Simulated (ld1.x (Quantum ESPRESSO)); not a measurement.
# Logarithmic derivatives: iron, ultrasoft

Fe, ultrasoft, made with ld1.x (Quantum ESPRESSO) 7.5 (BP86, scalar-relativistic). Core [Ne], reference 3s2 3p6 3d6 4s0 4p0 (charge +2). Waves: 3s (bound): rcut 1.25, rcutus 1.65 bohr; 4s (bound, empty): rcut 1.25, rcutus 1.65 bohr; 3p (bound): rcut 1.45, rcutus 1.60 bohr; 4p (bound, empty): rcut 1.45, rcutus 1.60 bohr; 3d (bound): rcut 1.50, rcutus 1.85 bohr; 3d channel at 1.4 Ry: rcut 1.50, rcutus 1.85 bohr. Local part: all-electron potential smoothed inside 1.20 bohr (lloc = -1). Core correction: none. Augmentation charge: PSQ, inside the norm-conserving radii.

The phase is arctan(r·u′/u) with u = r·R(r), unwrapped; energies in Ry, scanned from -10 to 5 Ry. A pole is an energy at which the radial function vanishes at the test radius. The pseudo phase is shifted by a multiple of π to meet the all-electron one at the reference energy, and phase errors are pseudo minus all-electron; the curves can meet again beyond the range given. Levels narrower than the energy grid can be missing from the lists of poles.

For each channel, where are the poles, and over which energies does the pseudopotential scatter like the atom?

| channel | radius (bohr) | reference energy (Ry) | poles, all-electron | poles, pseudo | unbroken range about the reference energy with phases within 0.05 rad | phase error 1 Ry above the reference energy (rad) |
| --- | --- | --- | --- | --- | --- | --- |
| s | 2.01 | -1.47 | -8.21, 3.30 | -8.21, 3.39 | the whole range | +0.001 |
| p | 2.01 | -1.03 | -5.65, 4.61 | -5.64, -2.40, 0.21 | -1.5 to -0.8 | -1.166 |
| d | 2.01 | -1.90 | -1.51 | -1.51 | the whole range | -0.001 |

The ghost test of this file was not conclusive. Its overlap operator is not positive definite in a basis up to 400 Ry (lowest eigenvalue s -0.02, p -11.66), so the file is unfit for use: the generalised eigenproblem breaks down once the basis is large enough, and its test numbers describe a broken file.

Phases in the s channel:

```csv
E (Ry),all-electron,pseudo
-10.00,1.376,1.376
-9.52,1.364,1.364
-9.04,1.343,1.343
-8.56,1.264,1.264
-8.08,-1.677,-1.677
-7.60,-1.754,-1.753
-7.12,-1.778,-1.778
-6.64,-1.796,-1.796
-6.16,-1.813,-1.813
-5.68,-1.833,-1.832
-5.20,-1.854,-1.854
-4.72,-1.881,-1.881
-4.24,-1.914,-1.914
-3.76,-1.957,-1.957
-3.28,-2.017,-2.017
-2.80,-2.104,-2.104
-2.32,-2.244,-2.243
-1.84,-2.488,-2.488
-1.36,-2.934,-2.934
-0.88,-3.552,-3.551
-0.40,-4.019,-4.018
0.08,-4.277,-4.275
0.56,-4.423,-4.421
1.04,-4.515,-4.513
1.52,-4.579,-4.576
2.00,-4.626,-4.623
2.48,-4.663,-4.659
2.96,-4.693,-4.689
3.44,-4.720,-4.715
3.92,-4.744,-4.738
4.40,-4.766,-4.759
4.88,-4.788,-4.779
```

Cost: the run behind this took 1.4 s (wall time) on one thread (processor not recorded).
